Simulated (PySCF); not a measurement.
Species: HfCpMe3, C₈H₁₄Hf (singlet state).
Structure used (PBE0-D3(BJ)/def2-SVP), in Å, numbered top down from 1:
```xyz
23
C8H14Hf angstrom
Hf     0.002    0.003   -0.433
C      0.670   -1.009    1.793
C     -0.746   -0.992    1.777
C     -1.162    0.362    1.790
C     -0.006    1.177    1.815
C      1.129    0.329    1.816
H      1.298   -1.900    1.773
H     -1.398   -1.865    1.760
H     -2.192    0.716    1.770
H      0.006    2.267    1.822
H      2.170    0.648    1.831
C      2.055    0.021   -1.293
H      2.604    0.960   -1.094
H      1.951   -0.062   -2.393
H      2.704   -0.811   -0.966
C     -1.013    1.781   -1.307
H     -2.076    1.877   -1.024
H     -0.978    1.679   -2.410
H     -0.523    2.739   -1.058
C     -1.021   -1.751   -1.348
H     -2.092   -1.823   -1.088
H     -0.561   -2.726   -1.106
H     -0.965   -1.628   -2.448
```

Computed with TDDFT PBE0/def2-SVPD, vertical, gas phase, core orbitals frozen in the response, def2 core potentials past Kr in PySCF. Spin–orbit coupling is left out.

Ground-to-excited transition dipoles (e·a0, same axes as the geometry; the sign carries no meaning), for the states with f of 0.002 or more among the lowest 10:

```csv
state,E (eV),μx,μy,μz
S4,5.109,-0.004,-0.008,0.264
S8,5.615,0.033,-0.141,-0.593
S9,5.671,0.367,-0.225,0.110
S10,5.677,0.272,0.363,-0.111
```

Q: What oscillator strength does each state have?

A: f = (2/3) ΔE |μ|² with ΔE in hartree (27.2114 eV).

```
state  |μ|² (au)  |μ| (D)      f
   S4      0.070     0.67  0.009
   S8      0.372     1.55  0.051
   S9      0.198     1.13  0.027
  S10      0.219     1.19  0.030
```

Q: Which bond between heavy atoms lies closest to the direction of the S8 transition dipole?

A: Hf1–C5, at 14° from it; next Hf1–C4 at 25°.

Q: How is the summed strength of these states shared among x, y and z?

A: (2/3) Σ ΔE μα² gives 0.029 for x, 0.028 for y and 0.060 for z, 0.118 in all.

Q: What peak molar absorption coefficient would the strongest computed level give as a lone Gaussian band 0.5 eV wide at half height?

A: ε(max) = 2.175×10⁸ f / FWHM, with the width in cm⁻¹. S9/S10 (f summed): 2.175×10⁸ × 0.0578 / 4033 ≈ 3100 L mol⁻¹ cm⁻¹.

S9/S10 coincide within about 0.01 eV; within a degenerate level the directions of the single components are arbitrary.

The run took 2.1 min (grids of density and orbitals included) on Arm Neoverse V1, one thread, on a shared host, and the process peaked at 1.5 GiB of memory.
